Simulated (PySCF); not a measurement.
Positional isomers: butadiene methoxy. All species are isolated molecules in the gas phase. One relaxed conformer stands for each flexible species; it need not be the lowest. Strings in code marks are SMILES.

The LUMO from two functionals at the same geometries (B3LYP-D3(BJ)/def2-TZVP), both in PySCF: PBE-D3(BJ)/def2-TZVP and B3LYP-D3(BJ)/def2-TZVP. B3LYP has the VWN-RPA correlation part, as in Gaussian. 

```json
[
 {"species": "`C=CC(=C)OC` (C–C–C–O torsion 0°, C–C–O–C torsion 0°)", "B3LYP-D3(BJ)/def2-TZVP (eV)": "-0.83"},
 {"species": "`C(/C=C/OC)=C` (C–C–C–C torsion -180°, C–C–O–C torsion 0°)", "B3LYP-D3(BJ)/def2-TZVP (eV)": "-0.50"},
 {"species": "`C=C/C=C\\OC` (C–C–C–C torsion -180°, C–C–O–C torsion 180°)", "B3LYP-D3(BJ)/def2-TZVP (eV)": "-0.67"}
]
```

Q: What does PBE-D3(BJ)/def2-TZVP give for each?

A: 
- `C=CC(=C)OC` (C–C–C–O torsion 0°, C–C–O–C torsion 0°): -1.55
- `C(/C=C/OC)=C` (C–C–C–C torsion -180°, C–C–O–C torsion 0°): -1.20
- `C=C/C=C\OC` (C–C–C–C torsion -180°, C–C–O–C torsion 180°): -1.36
Over these rows, drawn at random from the members with no instability flagged (it was tested for open shells, ions and some series alone), PBE minus B3LYP-D3(BJ): mean -0.71 eV, from -0.72 eV to -0.69 eV.
